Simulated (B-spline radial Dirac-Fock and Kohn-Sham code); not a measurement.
## How the binding energies of Pa⁺ add up

System: Pa⁺, configuration [Rn] 5f3 7s1 (an excited configuration); nuclear rms radius 5.6995 fm (A = 231).

Calculated with a B-spline atomic structure program, using multi-electron Dirac-Fock with separately optimised hole states, Breit and Lamb-shift corrections added in first order. No correlation. Energies are counted from the vacuum level. Subshells whose hole state is unreliable or did not converge are left out.

All terms are in eV, carry their sign (relaxation lowers the binding energy) and add up to the binding energy; ⟨r⟩ is the mean radius of the orbital in the initial state.

| subshell | −ε (Koopmans) | relaxation | Breit | self-energy | vacuum polarisation | binding energy | ⟨r⟩ (bohr) |
| --- | --- | --- | --- | --- | --- | --- | --- |
| 1s | 113413.6 | -104.93 | -461.90 | -326.49 | 80.28 | 112600.6 | 0.014 |
| 2s | 21281.6 | -63.47 | -56.90 | -52.93 | 12.52 | 21120.8 | 0.057 |
| 2p1/2 | 20486.1 | -69.20 | -94.15 | -4.32 | 1.39 | 20319.9 | 0.047 |
| 2p3/2 | 16856.4 | -63.35 | -50.74 | -4.81 | -0.38 | 16737.2 | 0.057 |
| 3s | 5435.7 | -36.60 | -11.14 | -12.43 | 2.92 | 5378.5 | 0.149 |
| 3p1/2 | 5075.3 | -38.15 | -18.88 | -1.32 | 0.36 | 5017.4 | 0.141 |
| 3p3/2 | 4232.7 | -34.92 | -9.44 | -1.26 | -0.12 | 4187.0 | 0.159 |
| 3d3/2 | 3662.9 | -38.58 | -8.24 | 0.81 | -0.13 | 3616.7 | 0.137 |
| 3d5/2 | 3492.2 | -37.52 | -5.40 | 0.37 | -0.12 | 3449.6 | 0.142 |
| 4s | 1420.7 | -17.62 | -2.50 | -3.28 | 0.78 | 1398.1 | 0.326 |
| 4p1/2 | 1257.8 | -17.75 | -4.35 | -0.28 | 0.09 | 1235.5 | 0.324 |
| 4p3/2 | 1036.6 | -16.04 | -1.84 | -0.26 | -0.04 | 1018.4 | 0.359 |
| 4d3/2 | 775.4 | -16.28 | -1.31 | 0.25 | -0.04 | 758.0 | 0.357 |
| 4d5/2 | 734.3 | -15.77 | -0.64 | 0.14 | -0.04 | 718.0 | 0.367 |
| 4f5/2 | 390.3 | -16.49 | 0.05 | 0.21 | -0.03 | 374.0 | 0.359 |
| 4f7/2 | 379.8 | -16.22 | 0.35 | 0.17 | -0.03 | 364.1 | 0.364 |
| 5s | 327.9 | -7.74 | -0.51 | -0.78 | 0.19 | 319.1 | 0.687 |
| 5p1/2 | 263.0 | -7.40 | -0.88 | -0.03 | 0.01 | 254.7 | 0.717 |
| 5p3/2 | 211.8 | -6.54 | -0.30 | -0.03 | -0.01 | 204.9 | 0.792 |
| 5d3/2 | 113.4 | -5.66 | -0.13 | 0.07 | -0.01 | 107.7 | 0.896 |
| 5d5/2 | 105.7 | -5.40 | 0.00 | 0.05 | -0.01 | 100.3 | 0.924 |
| 5f | 10.00 | -2.10 | 0.08 | 0.03 | -0.01 | 8.00 | 1.692 |
| 6p1/2 | 38.11 | -1.75 | -0.14 | 0.00 | 0.00 | 36.22 | 1.730 |
| 6p3/2 | 29.44 | -1.30 | -0.04 | 0.00 | 0.00 | 28.10 | 1.966 |
| 7s | 10.28 | -0.07 | -0.01 | -0.02 | 0.00 | 10.19 | 4.189 |

For the deepest level, K (1s), the Breit terms make up -0.410 % of the binding energy, QED -0.219 % and orbital relaxation -0.093 %.

Spin-orbit splittings: 2p 3582.7 eV, 3p 830.4 eV, 3d 167.1 eV, 4p 217.1 eV, 4d 40.03 eV, 4f 9.94 eV, 5p 49.75 eV, 5d 7.36 eV.
